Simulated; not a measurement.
PBE against PBE0 for WF4(OH) (SMILES [OH][W]([F])([F])([F])[F]). Each level is taken at its own relaxed geometries (where no basis is named, def2-TZVP with def2 ECPs; DFT functionals carry a dispersion term only where D3 is named).

The structure compared is the lowest at PBE0 among those that both levels reach and that pass the checks made (modes over 15 cm⁻¹, clear bonding, no singlet with degenerate open orbitals and, where defined, T1 under 0.022 for singlets or 0.03 for open shells and <S²> within 0.1 of the pure value). Its geometry at PBE0:

```xyz
7

W     -0.3264    -0.2518    -0.0230
F      1.1347    -0.6720    -1.1664
F     -1.7817     0.1478     1.1009
F     -1.3491     0.1822    -1.4766
F     -0.0131    -1.7704     0.9480
O      0.7364     1.1630     0.5306
H      1.5991     1.2011     0.0866
```
Charge 0, spin multiplicity 2.

| quantity | PBE | r2SCAN | B3LYP (VWN5) | PBE0 | PBE − PBE0 |
|---|---|---|---|---|---|
| shortest F–W bond of the doublet (Å) | 1.851 | 1.837 | 1.842 | 1.829 | +0.021 |
| longest F–W bond of the doublet (Å) | 1.923 | 1.911 | 1.915 | 1.902 | +0.021 |
| mean O–H bond of the doublet (Å) | 0.986 | 0.976 | 0.974 | 0.971 | +0.015 |
| mean O–W bond of the doublet (Å) | 1.873 | 1.862 | 1.868 | 1.854 | +0.018 |
| highest mode of the doublet (cm⁻¹) | 3481 | 3608 | 3650 | 3715 | -233 |
| harmonic zero-point energy of the doublet (kcal/mol) | 13.82 | 14.27 | 14.25 | 14.51 | -0.70 |

Open shells are unrestricted. Only some starts were tried; other isomers or loose complexes may lie lower. Multiplicity 4 is left out (unconverged or unlike at the two levels, or too high above the lowest end found). Modes are matched by rank, not by symmetry. The multiplicity alone is fixed; the levels may sit in different spatial states. 

PBE0 is itself an approximate functional, so these are differences between two approximations. Differences are taken before rounding.
Like structures have the same bonds, angles within 12° and torsions within 30°; open shells and d-metal species must also agree within 0.045 Å and 12 % in the top mode, and such a diatomic may not be both longer by over 0.015 Å and stiffer by over 3 % at one level, to screen out the grossest mismatches of electronic state.
Spin–orbit coupling is left out, which matters for heavy atoms.
Bonds are judged by distance (1.2 times the sum of covalent radii, 1.32 for bridging hydrogen, 1.5 where pieces are held stiffly; atoms across a flat four-ring of two O, N, S or halogen bridges, and doubly bridged s-block atoms, are not joined).
